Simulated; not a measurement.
Results of a calculation; reference values are marked as such.
Species: Cm XVI. Configuration: [Hg] 5f1.

Level of theory: scalar-relativistic Kohn-Sham, PBE, spin-unpolarised, spherical densities, point nucleus (a radial shooting solver on a logarithmic mesh with Libxc functionals).

Energy parts (hartree):
total: -31163.9643
kinetic: 37455.4755
electron-nucleus: -78789.3267
Hartree: 10669.3713
exchange-correlation: -499.4844

Orbitals (lengths in bohr, moments of r in powers of bohr; <r^-3> diverges for s and p1/2):
| orbital | occ. | eigenvalue (hartree) | <r^4> | <r^2> | <r^-3> |
|---|---|---|---|---|---|
| 1s | 2 | -4750.312 | 1.547e-07 | 0.0002308 | - |
| 2s | 2 | -911.2612 | 0.00002075 | 0.003431 | - |
| 2p | 6 | -746.0508 | 0.00001985 | 0.003149 | 57110 |
| 3s | 2 | -240.9066 | 0.0007303 | 0.02199 | - |
| 3p | 6 | -195.5515 | 0.0009040 | 0.02404 | 14090 |
| 3d | 10 | -159.0184 | 0.0007019 | 0.02009 | 1502 |
| 4s | 2 | -70.42271 | 0.01438 | 0.1004 | - |
| 4p | 6 | -55.62940 | 0.02044 | 0.1187 | 3801 |
| 4d | 10 | -41.72477 | 0.02525 | 0.1286 | 372.9 |
| 4f | 14 | -27.33515 | 0.02674 | 0.1238 | 85.13 |
| 5s | 2 | -23.54843 | 0.2336 | 0.4107 | - |
| 5p | 6 | -18.78103 | 0.3719 | 0.5158 | 985.0 |
| 5d | 10 | -13.95880 | 0.6291 | 0.6619 | 85.18 |
| 6s | 2 | -10.50911 | 2.957 | 1.485 | - |
| 5f | 1 | -9.25337 | 1.398 | 0.9616 | 14.45 |

The highest occupied level is 5f at -251.80 eV. Summed over all electrons, <r^2> = 18.81 bohr^2, which gives a Langevin (diamagnetic) susceptibility term of -14.9 x 10^-6 cm^3/mol.

Run time: the calculation behind this took 0.22 s of wall time on one thread (processor not recorded).
